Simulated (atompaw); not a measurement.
**How hard is this Ta PAW (atompaw) potential?**

atompaw 4.2.0.5 input, output lines left out:

```
Ta 73
LDA-PW scalarrelativistic loggrid 2001 logderivrange -2 5 176
6 6 5 4 0 0
6 0 1.5
6 1 0
5 2 3.5
0 0 0
c
c
c
c
c
v
c
c
c
c
v
c
c
v
c
2
3.00 2.75 2.65 1.95
y
-0.1
n
y
0.25
n
y
1.15
n
custom rrkj gramschmidtortho besselshape
bessel
3.00
3.00
3.00
3.00
3.00
2.15
```

The pseudo-atom Hamiltonian at the reference potential is diagonalised in spherical Bessel functions j_l(qr) that vanish at 20 bohr, with q² up to the cutoff. All-electron valence levels (Ry): 6s -0.3944, 6p -0.1016, 5d -0.2402.

Problem. How do the lowest levels (Ry) of each channel move with the cutoff, and are there ghosts?

Solution.

| cutoff (Ry) | s #1 | s #2 | p #1 | p #2 | d #1 | f #1 | Σ f·Δε (mRy) |
| --- | --- | --- | --- | --- | --- | --- | --- |
| 8 | -0.3944 | 0.0022 | -0.1016 | 0.0487 | -0.2337 | 0.1069 | 22.9 |
| 10 | -0.3944 | 0.0022 | -0.1016 | 0.0487 | -0.2392 | 0.1069 | 3.5 |
| 12 | -0.3945 | 0.0022 | -0.1016 | 0.0487 | -0.2401 | 0.1069 | 0.7 |
| 15 | -0.3945 | 0.0022 | -0.1016 | 0.0487 | -0.2401 | 0.1069 | 0.6 |
| 18 | -0.3945 | 0.0022 | -0.1016 | 0.0487 | -0.2402 | 0.1069 | 0.1 |
| 400 | -0.3945 | 0.0022 | -0.1016 | 0.0487 | -0.2402 | 0.1069 | 0.0 |

Result: no extra level below or beside the all-electron valence levels (s, p, d, f tested); 10 mRy is reached at 10 Ry and 1 mRy at 12 Ry.

Time and hardware: the atompaw run behind this took 19 s on one thread (processor not recorded).
